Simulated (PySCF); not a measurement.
# MO for M along the halogens

PBE with double-zeta basis sets in PySCF, for the lowest determinant that a PBE0 search found; no spin–orbit coupling. De refers to high-spin ground-configuration atoms. A positive dipole means M(−)O(+).

```json
{"M": "F", "basis": "def2-SVP", "state (unpaired electrons)": "doublet (π ↑)", "Re (Å)": "1.352", "ωe (cm⁻¹)": "1097", "De (eV)": "3.24", "μ (D)": "-0.20"}
{"M": "I", "basis": "x2c-SVPall", "state (unpaired electrons)": "doublet (π ↑)", "Re (Å)": "1.937", "ωe (cm⁻¹)": "650", "De (eV)": "2.89", "μ (D)": "-2.48"}
{"M": "At", "basis": "def2-SVP", "state (unpaired electrons)": "doublet (π ↑)", "Re (Å)": "2.048", "ωe (cm⁻¹)": "597", "De (eV)": "2.64", "μ (D)": "-2.90"}
```

The shortest bond is that of OF (1.352 Å), the longest that of AtO (2.048 Å).

The rows differ in basis set, which adds steps of its own.

Down a group the atoms grow and get heavier, so bonds lengthen and wavenumbers fall; this series shows no clear exception.

These are scalar-relativistic numbers at best; spin–orbit coupling would shift them, the dissociation energy most. States were picked by a PBE0 search and need not be the measured ground states.
